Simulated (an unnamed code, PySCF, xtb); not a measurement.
Gas-phase reaction 2 R1 → P1, each structure at its B3LYP-D3(BJ)/def2-TZVP stationary point, reached from a drawn start (curvature not checked).
R1: H2 (SMILES [H][H]), charge 0, multiplicity 1.
P1, H4 (SMILES [H][H].[H][H]) (charge 0, multiplicity 1, Z-matrix in Å and degrees):
```
H
H 1 0.7439
H 1 3.7200 2 90.00
H 3 0.7439 1 90.00 2 0.00
```

P less R. No zero-point or thermal terms. One arrangement of each flexible species, with no search for the lowest. No counterpoise correction.

Programs: the unnamed code with Gaussian orbitals; PySCF for the D3/D4 terms; xtb for the GFN methods. All values are computed, each at the level named.

| level | reaction energy (kcal/mol) |
|---|---|
| GFN2-xTB | 0.00 |
| PBE-D3(BJ)/def2-TZVPPD | -0.12 |
| revPBE/def2-TZVPPD | -0.02 |
| B3LYP-D4/def2-TZVPPD | 0.01 |
| B2PLYP/def2-TZVPPD | 0.04 |
| B2PLYP-D4/def2-TZVPPD | 0.00 |
| MP2/aug-cc-pVDZ | ? |
| CCSD/aug-cc-pVQZ | ? |
| CCSD(T)/aug-cc-pVQZ | ? |

**Question.** What belongs in the gaps?

**Answer.** 
- MP2/aug-cc-pVDZ, reaction energy (kcal/mol): -0.02
- CCSD/aug-cc-pVQZ, reaction energy (kcal/mol): -0.03
- CCSD(T)/aug-cc-pVQZ, reaction energy (kcal/mol): -0.03
